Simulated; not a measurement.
Reactions of C₂H₃ClTe, SMILES `C=C(Cl)[TeH]`.

Gas-phase electronic energies from the program, PBE0-D4/def2-TZVP geometries. CCSD(T)/CBS is the MP2 limit (def2-TZVPP, def2-QZVPP) plus CCSD(T) − MP2 in def2-TZVPP, frozen cores. This one scheme is used for every species. DFT in def2-TZVPP. def2 core potentials past Kr. For Ge, Te outer-core shells are correlated without core-valence functions, which leaves a few kJ/mol of doubt a bond. Scalar relativity is left out up to krypton. Each species was taken in one conformer, which may not be the lowest.

```
                                             reaction  CCSD(T)/CBS(def2) (kJ/mol)
`C=C(Cl)[TeH]` + `O[SiH3]` → `O[SiH2][TeH]` + `C=CCl`                        -102
    `C=C(Cl)[TeH]` + `B1CS1` → `[TeH]B1CS1` + `C=CCl`                         -99
             `C=C(Cl)[TeH]` + NH₃ → `C=C(N)Cl` + H₂Te                          10
          `C=C(Cl)[TeH]` + `CC` → `CC[TeH]` + `C=CCl`                          -2
      `C=C(Cl)[TeH]` + GeH₄ → `[GeH3][TeH]` + `C=CCl`                           ?
```

(1) Fill in the missing values. (Estimate.)

Largest T1 diagnostic: 0.016, for `B1CS1`.

Answers

(1) Computed: `C=C(Cl)[TeH]` + GeH₄ → `[GeH3][TeH]` + `C=CCl`: -99.7 kJ/mol.

Wall times of runs on species here (3 to 9 atoms): PBE0-D4/def2-TZVPP single point (13 runs), 0.25 to 3.8 s each; CCSD(T)/def2-QZVPP single point (6 runs), 3 s to 8.2 min each. They ran on 2 to 4 threads of various AMD EPYC, Arm Neoverse and Intel Xeon processors (where recorded). Some hosts were shared, and the program was a development build.
